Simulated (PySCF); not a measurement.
Calculated properties of `[SiH2](CC[SiH3])O[SiH3]`

C2H12OSi3.
SMILES with atom numbers: `[SiH3:1][CH2:2][CH2:3][SiH2:4][O:5][SiH3:6]` (hydrogens: H7, H8, H9 on Si1; H10, H11 on C2; H12, H13 on C3; H14, H15 on Si4; H16, H17, H18 on Si6)

Among its groups: Si–H bond, siloxane link and C–Si bond.

From GFN2-xTB geometry:

```
Rotational constants A, B, C of the GFN2-xTB geometry : 6.569, 0.512, 0.486 GHz
```

From CAM-B3LYP/def2-SVPD ground state and vertical TDDFT (core frozen in the response) (PySCF):

```
Dipole moment                                                     : 0.21 D
HOMO energy                                                       : -9.09 eV
LUMO energy                                                       : 0.84 eV
HOMO–LUMO gap                                                     : 9.93 eV
Lowest singlet excitation                                         : 7.00 eV (177 nm, f = 0.003)
Lowest triplet excitation (Tamm–Dancoff)                          : 6.71 eV
Static isotropic polarisability                                   : 106.7 au
Electronic spatial extent ⟨r²⟩ about the centre of nuclear charge : 2273 bohr²
```

PBE0/pcSseg-1 ground state and GIAO shieldings, non-relativistic (PySCF):

```
Lowest Hirshfeld atomic charge                              : -0.30 e on O5
Highest Hirshfeld atomic charge                             : +0.41 e on Si4
13C chemical shifts (computed TMS as zero) by class         : 14.5 (C3), 0.0 (C2) ppm
1H chemical shifts (computed TMS as zero) by class          : 5.14 (H16/H17/H18), 5.01 (H14/H15), 3.89 (H7/H8/H9), 0.98 (H12/H13), 0.45 (H10/H11) ppm
Isotropic shieldings of nuclei other than C and H, by class : 326 (O5), 373 (Si4), 393 (Si6), 415 (Si1) ppm
Mayer bond orders between heavy atoms                       : Si1–C2 0.92, C2–C3 1.02, C3–Si4 0.90, Si4–O5 0.93, O5–Si6 0.94
```

Monoisotopic mass (most abundant isotopes): 136.0196 u.

The vertical singlet–triplet gap S1 − T1 is 0.29 eV (TDDFT singlet less Tamm–Dancoff triplet; S1: HOMO→LUMO, weight 0.66; T1: HOMO→LUMO, weight 0.51, beside HOMO→LUMO+1, weight 0.27). The largest Löwdin shares of the HOMO are 0.23 on C3, 0.17 on C2, 0.14 on Si4 and 0.12 on Si1. S1 lies 2.93 eV below the HOMO–LUMO gap; its leading configuration is HOMO→LUMO, weight 0.66. With B = h/(8π²I), that is 505.379 GHz u Å² over I, the principal moments of inertia are 76.9, 987.7 and 1040.9 u Å² (most abundant isotopes). The principal polarisabilities are 92.4, 98.2 and 129.6 au; their mean is the isotropic value.

Geometry: GFN2-xTB, one conformer, isolated molecule. NMR classes are plain means over equivalent atoms (diastereotopic ones count apart unless rotation or inversion swaps them), as if these changed places fast; in this geometry the members of some classes differ.

The values belong to the conformer `[SiH3:1][CH2:2][CH2:3][SiH2:4][O:5][SiH3:6]`: Si1–C2–C3–Si4 180°, C2–C3–Si4–O5 178°, C3–Si4–O5–Si6 -173°.

Wall-clock times with 18 atoms in the input: PBE0/pcSseg-1 NMR shielding, 51 s; TDDFT CAM-B3LYP/def2-SVPD, 1.8 min. They ran on one thread of Arm Neoverse N1. Each time covers all that its run computed. The hosts were shared with other jobs, which can slow a run.
